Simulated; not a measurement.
ZnMe(CN) (C₂H₃NZn), relaxed as a singlet with RKS B3LYP-D4/def2-SVP, starting from the GFN2-xTB geometry. Force threshold 0.02 eV/Å.

Start:

```xyz
7

Zn    0.570   -0.103    0.094
C    -1.379    0.273   -0.214
H    -1.532    0.957   -1.042
H    -1.846    0.720    0.659
H    -1.930   -0.634   -0.440
C     2.502   -0.495    0.393
N     3.615   -0.718    0.550
```

**Question.** Estimate the energy that the relaxation releases and the steps that it takes.

**Answer.** 10.1 kJ/mol, in 6 steps; 21 s on 4 threads of Intel Xeon on a shared host. No frequencies were taken in this run, so the end may be a saddle point.

**Question.** Does the start keep its bonding and symmetry?

**Answer.** By distances, no bond broke or formed. The bond that changes most is Zn1–C2, from 2.01 to 1.93 Å (atoms count from 1). Point group C3v at the start, C3v at the end, both within 0.05 Å.

**Question.** Predict the relaxed structure.

**Answer.** 
```xyz
7

Zn    0.540   -0.106    0.083
C    -1.337    0.264   -0.207
H    -1.472    0.960   -1.049
H    -1.789    0.718    0.690
H    -1.887   -0.663   -0.436
C     2.408   -0.475    0.372
N     3.536   -0.698    0.547
```
Bond lengths: 2 × C–Zn 1.93 Å; 1 × C–N 1.16 Å; 3 × C–H 1.10 Å.
